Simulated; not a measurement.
Question: The polonium ion Po4+ is in [Hg]. Calculated with a radial shooting solver on a logarithmic mesh with Libxc functionals: scalar-relativistic Kohn-Sham, PBE, spin-polarised, spherical densities, finite nucleus; Fermi nuclear charge, rms radius of each element as measured or else 0.836 A^(1/3) + 0.57 fm. Open shells are filled with parallel spins first. One electron is removed from 6s, 5s, 5p, 5d in turn, with full relaxation. Which removal costs least, and what does each cost?

Answer: 6s 59.359 eV; 5d 81.909 eV; 5p 156.48 eV; 5s 222.88 eV. The 6s electron leaves first.

Run times: 5 timed runs behind this took 0.2 to 0.22 s of wall time each (median 0.21 s), on one thread (processor not recorded).
